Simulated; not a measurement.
`O[SiH]1[SiH2]C1(F)F`, relaxed with RKS PBE-D4/def2-SVP from a rough embedded geometry. The force threshold is 0.03 eV/Å; the program also tests the step.

Charge 0, multiplicity 1.

Start:

```xyz
10

O     0.989   -1.702   -0.991
Si    1.145   -0.064   -0.541
Si   -1.397    0.555    0.224
C     0.151    0.484    0.862
F     0.362   -0.325    2.005
F     0.660    1.728    1.416
H     0.755   -2.283   -0.211
H     1.120    0.751   -1.768
H    -1.727    1.595   -0.869
H    -2.057   -0.740   -0.126
```

Question: How much energy does the relaxation release, and in how many steps? (Estimate.)

Answer: Computed: 177.91 kJ/mol, in 13 steps, 1 of them rejected.

Question: Which bonds change most? (An estimate is asked.)

Answer: The calculation gave: Si2–H10 from 3.299 to 1.673 Å; Si3–C4 from 1.677 to 2.003 Å; Si3–H10 from 1.495 to 1.731 Å; Si2–Si3 from 2.726 to 2.617 Å.

Question: Give the relaxed structure. (Best estimate.)

Answer: The calculation gave: 
```xyz
10

O     1.005   -1.748   -0.848
Si    0.388   -0.203   -0.703
Si   -1.797    0.642    0.463
C     0.129    0.536    1.003
F     0.360   -0.415    1.992
F     0.716    1.708    1.378
H     1.060   -2.243   -0.009
H     0.751    0.553   -1.932
H    -1.353    1.666   -0.617
H    -1.259   -0.496   -0.726
```
